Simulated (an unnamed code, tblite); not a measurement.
Ti on a disiloxane: gap (eV) at several levels, gas phase, relaxed structures; the unnamed code, xTB through tblite. Names give formal oxidation states. The structures are stationary points that may keep the symmetry of their start.

```tsv
species	state	geometry	GFN1-xTB	GFN2-xTB	PBE-D4/def2-SVP	PBE-D4/def2-TZVP	r2SCAN-D4/def2-TZVP	PBE0-D4/def2-SVP
(Me)2Ti(OSiH2)2O (C2H10O3Si2Ti)	singlet	PBE-D4/def2-SVP	2.00	2.27	3.50	3.50	4.00	6.07
(NMe2)2Ti(OSiH2)2O (C4H16N2O3Si2Ti)	singlet	PBE-D4/def2-SVP	1.76	2.22	2.97	3.00	3.31	5.14
```

Problem. Estimate the rows for (OMe)2Ti(OSiH2)2O (C2H10O5Si2Ti) (singlet, PBE-D4/def2-SVP geometry).

Solution. 
```json
{"species": "(OMe)2Ti(OSiH2)2O (C2H10O5Si2Ti)", "state": "singlet", "geometry": "PBE-D4/def2-SVP", "GFN1-xTB": "2.79", "GFN2-xTB": "3.98", "PBE-D4/def2-SVP": "4.25", "PBE-D4/def2-TZVP": "4.30", "r2SCAN-D4/def2-TZVP": "4.72", "PBE0-D4/def2-SVP": "6.64"}
```

Over the 3 species that have every level, the mean is 2.19 at GFN1-xTB, 2.82 at GFN2-xTB, 3.57 at PBE-D4/def2-SVP, 3.60 at PBE-D4/def2-TZVP, 4.01 at r2SCAN-D4/def2-TZVP, 5.95 at PBE0-D4/def2-SVP. Orbital gaps grow with the share of exact exchange and aren't one observable across functionals.

Hardware: 51 runs behind this (inputs of 18 to 28 atoms), on 1 to 2 threads of AMD EPYC 7R13, plus one NVIDIA H100 GPU for 27 of the runs. The unnamed code was a development build.
